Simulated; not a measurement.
`C[CH2][In]([OH])[OH]` + HCl → `[OH][In]([OH])[Cl]` + `CC`  (ligand exchange at the In–C bond)

Program: an electronic-structure code. Geometries: PBE0-D4/def2-TZVP. ΔE: electronic, gas phase. CCSD(T)/CBS is the MP2 limit (def2-TZVPP, def2-QZVPP) plus CCSD(T) − MP2 in def2-TZVPP, frozen cores. This one scheme is used for every species. Functionals use def2-TZVPP. B3LYP here is the variant with VWN-RPA as its local correlation; programs differ in this. def2 core potentials past Kr. For In outer-core shells are correlated without core-valence functions, which leaves a few kJ/mol of doubt a bond. One conformer a species, not always the lowest.

| level | ΔE (eV) |
| --- | --- |
| B2PLYP | -1.39 |
| PBE | -1.31 |
| PBE0 | -1.39 |
| B3LYP | -1.41 |
| HF/def2-TZVPP | -1.70 |
| MP2/def2-TZVPP | -1.29 |
| HF/def2-QZVPP | -1.69 |
| SCS-MP2/def2-QZVPP | -1.34 |

Q: What does CCSD(T)/CBS give? (An estimate is asked.)

A: The calculation gave: -1.31 eV. The listed levels differ from it by -0.08, 0.00, -0.08, -0.10, -0.39, 0.02, -0.38, -0.03 eV.

Largest T1 diagnostic among the species: 0.016.

In def2-TZVPP, CCSD(T) changes the Hartree–Fock value by +0.39 eV (the triples alone add +0.03 eV) and MP2 changes it by +0.41 eV. The D4 term adds +0.04 eV with B3LYP and +0.02 eV with PBE0; it sums over pairs of atoms, weighted by their polarisabilities, and B3LYP, whose exchange is more repulsive, gets the larger term. From PBE to PBE0 (25 % exact exchange), in def2-TZVPP and without D4, ΔE moves by −0.07 eV.

CCSD(T)/CBS has its own doubt, a few kJ/mol and more with outer-core shells, so smaller differences from it don't rank the levels.

Wall times of runs on species here (2 to 12 atoms): PBE0-D4/def2-TZVPP single point (4 runs), 0.2 to 3.8 s each on 2 to 4 threads; PBE0-D4/def2-TZVP relaxation (4 runs), 0.65 to 33 s each on 2 to 4 threads; PBE0-D4/def2-TZVP vibrational analysis (3 runs), 1.5 s to 3.6 min each on 2 to 4 threads; MP2/def2-QZVPP single point, 41 s on 4 threads. They ran on AMD EPYC 7R13 or Arm Neoverse V1 (where recorded). Some hosts were shared, and the program was a development build.
